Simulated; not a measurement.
Basis-set extrapolation for `C[Si]1(Cl)CC1` (PBE0-D4/def2-TZVP geometry, frozen core). Multiplicity 1, RHF reference.

```csv
,def2-TZVPP,def2-QZVPP
HF,-866.206005,-866.233188
MP2 correlation,-0.825582,-0.886609
CCSD(T) correlation,-0.918093,not run
```

Energies in hartree. Use E(X) = E(∞) + A·exp(−7.88·√X) for Hartree–Fock and E(X) = E(∞) + B·X^(−2.97) for correlation, with X = 3 and 4, and add CCSD(T) minus MP2 of the smaller set to the MP2 limit.

What is the CCSD(T) energy at the basis-set limit?

HF limit: -866.233188 + (-0.027183) × 0.13774 = -866.23693. MP2 limit: -0.886609 + (-0.061027) × 0.74074 = -0.93181. Higher-order term: -0.918093 − (-0.825582) = -0.09251. Total: -867.26125 hartree, 86.1 kcal/mol below CCSD(T)/def2-TZVPP.

Wall times of runs on this molecule (12 atoms): PBE0-D4/def2-TZVPP single point, 3 s; CCSD(T)/def2-TZVPP single point, 2.6 min. They ran on 4 threads of Arm Neoverse V2. The hosts were shared, so the times are rough. The program was a development build.
